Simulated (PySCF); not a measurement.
## Finite-field polarisability of P⁻ (phosphorus, charge -1)

[Ne] 3s2 3p4, high-spin 3P determinant. All numbers are calculated (PySCF 2.14, scalar relativity by spin-free X2C-1e, in aug-cc-pVTZ-DK (6s5p3d2f, 50 functions)). Frozen: [Ne]. Energy changes in a uniform field (μhartree):

| axis | F (au) | HF | MP2 | CCSD | CCSD(T) |
| --- | --- | --- | --- | --- | --- |
| x | 0.002 | -102.875 | -109.453 | -109.713 | -111.733 |
| x | 0.004 | -411.738 | -438.078 | -439.143 | -447.235 |
| y | 0.0015 | -97.814 | -104.214 | -105.479 | -108.203 |
| y | 0.003 | -391.916 | -416.695 | -422.282 | -433.057 |

By symmetry the remaining axis equals x.

Derive α along x at CCSD(T) from the two fields.

With ΔE = −αF²/2 − γF⁴/24, α = −(16 ΔE(F) − ΔE(2F))/(6F²) = 55.85 bohr³.

And the mean polarisability at each level?

The components xx, yy, zz at CCSD(T) are 55.85, 96.16, 55.85, the third axis being equal by symmetry to one of the two computed. Means: HF 63.25, MP2 67.36, CCSD 67.81, CCSD(T) 69.29 bohr³.

The polarisability of an anion needs two sets of diffuse s and p functions; this basis lacks them, so these values show the method and not the converged property.
